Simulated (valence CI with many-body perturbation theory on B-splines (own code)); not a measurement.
Cm⁷⁴⁺: what the settings do

Computed by configuration interaction combined with many-body perturbation theory (CI+MBPT): four valence electrons over a frozen Dirac-Fock core [Ar], a basis of 6 s, 6 p, 5 d, 5 f, 1 g functions for each j, with the one-electron correlation potential Σ1, the two-electron term Σ2, the three-electron term Σ3, Breit, model QED; selected CI, second order for the rest, scaled by the run's own slope (own B-spline code, finite nucleus).

No measured spectrum was set against this ion. As an estimate, large intervals hold to a few tenths of a per cent, small ones and those within an open d or f shell to about a per cent. The list stops below the first excitations out of the core. Only levels of the ground parity were solved; by the run's estimate the other parity begins above the list, which can be wrong where configurations are misplaced.

The reference run has the lowest level (3d3/2^4) J=0 and an ionisation energy of 9627.27 eV. Its largest variational space holds 7276 state functions.

Levels are named by their leading jj configuration (3d3/2^4 stands for four electrons in 3d with j = 3/2), which in mixed levels can hold well under half, so a name can repeat and another be missing.

Changed runs:
A. selection threshold (hartree) 2e-08 → 1e-05
B. hole-hole ladder in Σ2 on → off
C. Breit term on → off
D. scale of Σ2 1 → -1 (bad on purpose)

Excitation energies of the reference run in cm⁻¹, and shifts in cm⁻¹:

```json
{"Level": "(3d3/2^3 3d5/2) J=1", "Reference": "1897780", "A": "+1.7", "B": "-5056", "C": "+38905", "D": "-14067"}
{"Level": "(3d3/2^3 3d5/2) J=4", "Reference": "2014980", "A": "+36", "B": "-7092", "C": "+72063", "D": "-13890"}
{"Level": "(3d3/2^3 3d5/2) J=2", "Reference": "2077140", "A": "+37", "B": "-3576", "C": "+53170", "D": "-7491"}
{"Level": "(3d3/2^3 3d5/2) J=3", "Reference": "2109070", "A": "+100", "B": "-4881", "C": "+55281", "D": "-8350"}
{"Level": "Ionisation energy (eV)", "Reference": "9627.27", "A": "+0.0018", "B": "-1.08", "C": "+13.22", "D": "-18.78"}
```

Run times: 5 timed runs behind this took 12 to 13 s of wall time each (median 12 s), on one thread of Intel Xeon 6975P-C (Granite Rapids). The hosts were shared, so the times are rough.
